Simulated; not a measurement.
Bh2+, 105 electrons, occupied as [Rn] 5f14 6d4 7p1 (not the ground configuration).

Calculated with a radial shooting solver on a logarithmic mesh with Libxc functionals: Dirac Kohn-Sham, PBE, spin-unpolarised, spherical densities, point nucleus; open shells fill j = l - 1/2 first.

Energy parts (eV):
total: -1139727.48
kinetic: 1575131.68
electron-nucleus: -3107700.43
Hartree: 410306.46
exchange-correlation: -17465.19

Orbitals (lengths in bohr, moments of r in powers of bohr; <r^-3> diverges for s and p1/2; r(max) is where P^2 peaks):
orbital	occ.	eigenvalue (eV)	r(max)	<r^-3>	<r^4>
1s1/2	2	-170185.1	0.005883	-	8.184e-08
2s1/2	2	-33837.28	0.03761	-	0.00001016
2p1/2	2	-32735.97	0.02535	-	5.511e-06
2p3/2	4	-24315.44	0.03652	62070	0.00001446
3s1/2	2	-8950.538	0.1077	-	0.0003646
3p1/2	2	-8459.917	0.09868	-	0.0003008
3p3/2	4	-6444.307	0.1205	16500	0.0006036
3d3/2	4	-5735.411	0.09143	2979	0.0003671
3d5/2	6	-5373.274	0.09686	2062	0.0004403
4s1/2	2	-2496.336	0.2386	-	0.006942
4p1/2	2	-2267.978	0.2337	-	0.006828
4p3/2	4	-1704.488	0.2740	4725	0.01250
4d3/2	4	-1364.671	0.2601	826.9	0.01208
4d5/2	6	-1269.849	0.2707	553.3	0.01404
4f5/2	6	-822.6616	0.2230	148.0	0.01204
4f7/2	8	-795.3308	0.2275	135.2	0.01292
5s1/2	2	-626.0071	0.4792	-	0.1055
5p1/2	2	-528.5692	0.4865	-	0.1188
5p3/2	4	-373.7369	0.5642	1289	0.2192
5d3/2	4	-236.2937	0.5884	199.4	0.3092
5d5/2	6	-213.9758	0.6113	130.4	0.3654
5f5/2	6	-56.6038	0.6807	23.05	1.142
5f7/2	8	-52.5225	0.6948	20.53	1.286
6s1/2	2	-116.2687	0.9754	-	2.165
6p1/2	2	-84.4333	1.040	-	3.153
6p3/2	4	-56.5516	1.246	214.8	7.038
6d3/2	4	-23.0506	1.571	18.45	28.95
6d5/2	0	-21.0672	1.664	11.32	37.03
7p1/2	1	-16.5476	2.683	-	157.2
7p3/2	0	-13.2141	3.255	27.00	314.8

The highest occupied level is 7p1/2 at -16.548 eV. The configuration is held as typed, so some empty levels lie below it. The density falls to 0.001 e/bohr^3 at r = 4.22 bohr.

The run behind this needed 0.25 s on one thread (processor not recorded).
